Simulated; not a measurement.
Two isomers of C3H6OSi: A = `O=C1CC[SiH2]1`, B = `COC#C[SiH3]`.

Program: an electronic-structure code. Geometries: PBE0-D4/def2-TZVP. ΔE: electronic, gas phase. CCSD(T)/CBS adds triple-zeta CCSD(T) − MP2 to the extrapolated MP2 energy (def2 sets, frozen cores). Functionals use def2-TZVPP. B3LYP here is the variant with VWN-RPA as its local correlation; programs differ in this.

(1) Which isomer does CCSD(T)/CBS put lower? Give the gap. (Best estimate.)

(2) Give E(B) − E(A) in kJ/mol with MP2/def2-TZVPP, LDA (SPW92), ωB97M-V, CCSD/def2-TZVPP, CCSD(T)/def2-TZVPP, B3LYP-D4, r2SCAN-D4. (Estimate.)

Largest T1 diagnostic: 0.015.

## Answers

(1) The calculation gave: A, by 134.4 kJ/mol.

(2) Computed: MP2/def2-TZVPP 129.7, LDA (SPW92) 164.0, ωB97M-V 142.3, CCSD/def2-TZVPP 130.6, CCSD(T)/def2-TZVPP 133.2, B3LYP-D4 128.2, r2SCAN-D4 143.5. None reverses the order clearly.

From BLYP to BHLYP (50 % exact exchange), in def2-TZVPP and without D4, E(B) − E(A) moves by +4.5 kJ/mol. The D4 term adds +7.1 kJ/mol with B3LYP and +3.5 kJ/mol with PBE0; it sums over pairs of atoms, weighted by their polarisabilities, and B3LYP, whose exchange is more repulsive, gets the larger term.

Wall times of runs on species here (11 atoms): PBE0-D4/def2-TZVPP single point (2 runs), 1.9 to 2.5 s each; PBE0-D4/def2-TZVP vibrational analysis (2 runs), 2.2 to 2.4 min each. They ran on 4 threads of Arm Neoverse V2 or virtual AMD Turin (where recorded). Some hosts were shared, and the program was a development build.
